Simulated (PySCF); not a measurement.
Intended: C$_{4}$H$_{10}$Mg, singlet, at a GFN2-xTB geometry (such geometries of metal compounds can be far from the true shape), CASSCF(2,4)/6-31G run with PySCF.

The PySCF input:
```python
from pyscf import gto, scf, mcscf
import numpy

mol = gto.Mole()
mol.atom = '''
    Mg    0.80097197   -0.45942904   -0.34186728
    C    -0.51739856   -0.53812041    1.34553013
    C    -0.08631045   -1.50151835    2.44762368
    H    -1.51594935   -0.82839553    0.99053173
    H    -0.61697839    0.46892860    1.77171676
    H     0.88596577   -1.21884806    2.85657787
    H    -0.01862412   -2.52399183    2.06988591
    H    -0.80357728   -1.50433524    3.27737011
    C     0.33329586    0.81349192   -1.99812785
    C    -0.68729014    1.78775850   -1.42774291
    H    -0.12369420    0.26254517   -2.82872604
    H     1.17974285    1.37552831   -2.40651851
    H    -0.24182690    2.39278940   -0.63233567
    H    -1.54105047    1.24720679   -1.00837027
    H    -1.06945197    2.47205102   -2.19142282
'''
mol.basis = '6-31g'
mol.verbose = 4
mol.build()

mf = scf.RHF(mol)
mf.kernel()
mc = mcscf.CASSCF(mf, 70, 2)
mc.fix_spin_(ss=0.0)
mc.kernel()
occ = numpy.linalg.eigvalsh(mc.fcisolver.make_rdm1(mc.ci, mc.ncas, mc.nelecas))[::-1]
ss = mc.fcisolver.spin_square(mc.ci, mc.ncas, mc.nelecas)[0]
print('natural occupations', occ.round(4), ' <S^2>', round(ss, 4))
```

The log (banner, timings and long lists left out):

```
method = RHF
initial guess = minao
damping factor = 0
level_shift factor = 0
DIIS = <class 'pyscf.scf.diis.CDIIS'>
diis_start_cycle = 1
diis_space = 8
diis_damp = 0
SCF conv_tol = 1e-09
SCF conv_tol_grad = None
SCF max_cycles = 50
direct_scf = True
direct_scf_tol = 1e-13
Set gradient conv threshold to 3.16228e-05
Initial guess from minao.
init E= -357.213685829208
  HOMO = -0.198403931044135  LUMO = -0.0402951342051194  gap/eV = 4.30236
cycle= 1 E= -356.71924375867  delta_E= 0.494  |g|= 0.289  |ddm|= 2.99
  HOMO = -0.27631958730694  LUMO = 0.0180107820268594  gap/eV = 8.00914
cycle= 2 E= -356.7577778419  delta_E= -0.0385  |g|= 0.0763  |ddm|= 0.453
  HOMO = -0.298454004805715  LUMO = 0.0167472684953576  gap/eV = 8.57706
cycle= 3 E= -356.76162095164  delta_E= -0.00384  |g|= 0.034  |ddm|= 0.196
  HOMO = -0.292435604415724  LUMO = 0.0178238296515798  gap/eV = 8.44259
cycle= 4 E= -356.762091625193  delta_E= -0.000471  |g|= 0.00571  |ddm|= 0.0537
  HOMO = -0.293393069632166  LUMO = 0.0175292188014724  gap/eV = 8.46063
cycle= 5 E= -356.76213759955  delta_E= -4.6e-05  |g|= 0.0017  |ddm|= 0.0263
  HOMO = -0.293440087555709  LUMO = 0.0173615626668244  gap/eV = 8.45734
cycle= 6 E= -356.762139947072  delta_E= -2.35e-06  |g|= 0.000581  |ddm|= 0.00442
  HOMO = -0.29356222240531  LUMO = 0.0172529714342426  gap/eV = 8.45771
cycle= 7 E= -356.762140298964  delta_E= -3.52e-07  |g|= 0.000122  |ddm|= 0.00196
  HOMO = -0.293554622267496  LUMO = 0.0172477734723311  gap/eV = 8.45736
cycle= 8 E= -356.76214032199  delta_E= -2.3e-08  |g|= 5.79e-05  |ddm|= 0.000497
  HOMO = -0.293555944841745  LUMO = 0.0172452154774219  gap/eV = 8.45733
cycle= 9 E= -356.76214032556  delta_E= -3.57e-09  |g|= 2.06e-05  |ddm|= 0.000176
  HOMO = -0.293558496425001  LUMO = 0.0172443083920011  gap/eV = 8.45738
cycle= 10 E= -356.762140326432  delta_E= -8.71e-10  |g|= 7.27e-06  |ddm|= 0.000103
  HOMO = -0.293558182285068  LUMO = 0.0172447806265841  gap/eV = 8.45738
Extra cycle  E= -356.762140326485  delta_E= -5.3e-11  |g|= 3.54e-06  |ddm|= 1.73e-05
converged SCF energy = -356.762140326485
Traceback (most recent call last):
  File "input.py", line 30, in <module>
  File "site-packages/pyscf/mcscf/mc1step.py", line 870, in kernel
  File "site-packages/pyscf/mcscf/casci.py", line 878, in check_sanity
AssertionError
```

**Question.** Diagnose this run.

**Answer.** The active space reaches past the basis. The run stops with an error: `AssertionError`. Mend: 4 orbitals.
```diff
 mf.kernel()
-mc = mcscf.CASSCF(mf, 70, 2)
+mc = mcscf.CASSCF(mf, 4, 2)
 mc.fix_spin_(ss=0.0)
```
The mended run converges to -356.78089 Eh.
